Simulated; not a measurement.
The numbers below are computed, except where a source is named.
The xenon ion Xe+, configuration [Kr] 4d10 5s2 5p3 6p2 (not the ground configuration). Level of theory: Dirac Kohn-Sham, PBE, spin-unpolarised, spherical densities, finite nucleus; open shells fill j = l - 1/2 first; Fermi nuclear charge, rms radius 4.7859 fm (a radial shooting solver on a logarithmic mesh with Libxc functionals).

Unscreened Slater integrals over Kohn-Sham orbitals (eV). Large and small components are both included. Empty in this configuration: 6p3/2.

F0(6p1/2,6p1/2): 4.8504
F0(6p1/2,5p3/2): 6.0206
G2(6p1/2,5p3/2): 0.41926
F0(6p1/2,5p1/2): 6.0461
G0(6p1/2,5p1/2): 0.30468
F0(6p1/2,5s1/2): 6.1253
G1(6p1/2,5s1/2): 0.48179
F0(6p1/2,6p3/2): 4.7865
G2(6p1/2,6p3/2): 2.6538
F0(5p3/2,5p3/2): 11.867
F2(5p3/2,5p3/2): 6.4354
F0(5p3/2,5p1/2): 12.082
G2(5p3/2,5p1/2): 6.5223
F0(5p3/2,5s1/2): 12.741
G1(5p3/2,5s1/2): 8.4442
F0(5p3/2,6p3/2): 5.8852
F2(5p3/2,6p3/2): 1.5446
G0(5p3/2,6p3/2): 0.30282
G2(5p3/2,6p3/2): 0.41551
F0(5p1/2,5p1/2): 12.313
F0(5p1/2,5s1/2): 13.026
G1(5p1/2,5s1/2): 8.8772
F0(5p1/2,6p3/2): 5.9098
G2(5p1/2,6p3/2): 0.41921
F0(5s1/2,5s1/2): 13.915
F0(5s1/2,6p3/2): 5.9862
G1(5s1/2,6p3/2): 0.51048
F0(6p3/2,6p3/2): 4.7263
F2(6p3/2,6p3/2): 2.6300

Time and hardware: the calculation behind this took 0.17 s of wall time on one thread (processor not recorded).
